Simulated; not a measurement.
A search over several starts for the lowest SCF solution of C₂H₃CdN⁺, that is CdMe(CN) with one electron fewer at the given spin, in a small basis.

```yaml
crystal:
  periodic: [false, false, false]
  atoms:
    - {symbol: Cd, position_ang: [0.000586, 0.005388, -0.600221]}
    - {symbol: C, position_ang: [-0.003384, -0.014643, 1.499344]}
    - {symbol: H, position_ang: [0.777895, 0.665765, 1.890544]}
    - {symbol: H, position_ang: [0.197007, -1.038962, 1.869511]}
    - {symbol: H, position_ang: [-0.988986, 0.316407, 1.880653]}
    - {symbol: C, position_ang: [0.005591, 0.026130, -2.682075]}
    - {symbol: N, position_ang: [0.011282, 0.039915, -3.857755]}
basis:
  gaussian: {orbitals: def2-SVP}
total_charge: 1
magnetization: {spin_polarized: true, initial_magnetization: 1}
hamiltonian: {xc: pbe0, dispersion: d4}
output: {orbitals: {seedname: orbitals}}
```

```sh
$ dft run in.yaml --threads 4 --pin off --events-out ev --progress --plain --max-ram 3916MiB
```

Output, abridged:

```
Functional definition: PBE0
921 factors; integrals over basis functions are off by at most 1.1e-3 eV
mean field evaluation 1: about -8140.0478 eV, gradient 5.9e1 eV
mean field evaluation 2: about -8009.1611 eV, gradient 1.3e2 eV
mean field evaluation 4: about -8150.7185 eV, gradient 3.7e1 eV
mean field evaluation 8: about -8158.1660 eV, gradient 1.6e0 eV
mean field evaluation 16: about -8158.4128 eV, gradient 2.7e-2 eV
mean field evaluation 32: about -8158.4129 eV, gradient 3.5e-5 eV
mean field -8158.41286588 eV, -299.8161428501 hartree, gradient 4.8e-6 eV, S^2 0.760099; 2 other end points of the search recorded, 0 dependent functions left out
reference -8158.41289412 eV, -299.8161438880 hartree; 21, 20 occupied and 67, 68 virtual orbitals, 921 factors
Total energy: -8158.49655540 eV, -299.8192183834 hartree
```

It took 2.7 s on 4 threads of Arm Neoverse V2 on a shared host.

In the def2 sets Cd takes a core potential; there is no spin–orbit coupling.
